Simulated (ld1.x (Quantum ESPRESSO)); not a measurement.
## Plane-wave convergence, RRKJ potential for U (Z = 92)

uranium (U), norm-conserving RRKJ (Kleinman–Bylander form), made with ld1.x (Quantum ESPRESSO) 7.5 (PBE, scalar-relativistic). Core [Xe] 4f14 5d10, reference 5f3 6s2 6p6 6d1 7s1.75 7p0 (charge +0.25). Waves: 6p (bound): rc 2.95 bohr; 6d (bound): rc 2.40 bohr; 5f (bound): rc 1.25 bohr; 6s (bound): rc 2.30 bohr. Local part: the s channel. Core correction: a·sin(br)/r model core inside 0.95 bohr. rho0 = 0.02.

Occupied shells without a wave of their own: 7s. They enter only through the test configuration that unscreens the potential, and ld1.x also counts them in the model core charge.

The pseudo-atom Hamiltonian at the reference potential is diagonalised in spherical Bessel functions j_l(qr) that vanish at 20 bohr, with q² up to the cutoff. All-electron valence levels (Ry): 6p -1.8122, 7p -0.1562, 6d -0.2666, 5f -0.3491, 6s -3.6215, 7s -0.3996.

Task: How do the lowest levels (Ry) of each channel move with the cutoff, and are there ghosts?

Result:

| cutoff (Ry) | p #1 | p #2 | d #1 | f #1 | s #1 | s #2 | Σ f·Δε (mRy) |
| --- | --- | --- | --- | --- | --- | --- | --- |
| 8 | -1.8036 | -0.1600 | -0.2571 | 0.0540 | -3.5305 | -0.4871 | 1471.9 |
| 18 | -1.8122 | -0.1642 | -0.2629 | 0.0535 | -3.6158 | -0.4955 | 1227.9 |
| 35 | -1.8122 | -0.1644 | -0.2666 | 0.0526 | -3.6211 | -0.4976 | 1207.2 |
| 55 | -1.8122 | -0.1644 | -0.2667 | -0.0986 | -3.6215 | -0.4980 | 751.8 |
| 90 | -1.8122 | -0.1644 | -0.2667 | -0.3414 | -3.6215 | -0.4980 | 23.2 |
| 140 | -1.8122 | -0.1644 | -0.2667 | -0.3491 | -3.6215 | -0.4980 | 0.3 |
| 400 | -1.8122 | -0.1644 | -0.2667 | -0.3492 | -3.6215 | -0.4980 | 0.0 |

Result: no extra level below or beside the all-electron valence levels (p, d, f, s tested); 10 mRy is reached at 100 Ry and 1 mRy at 110 Ry.

The potential misses its own reference levels by up to 1.3 eV, so it is not fit for use. ld1.x takes every shell without a wave as core, so the model core holds the 7s electrons as well and exchange and correlation see them twice. This cancels in the reference configuration, but the file is broken for other ones, and its errors say nothing about a proper core correction. No test is counted, since the test run did not reproduce the reference configuration.

Time and hardware: the run behind this took 5 s on one thread (processor not recorded).
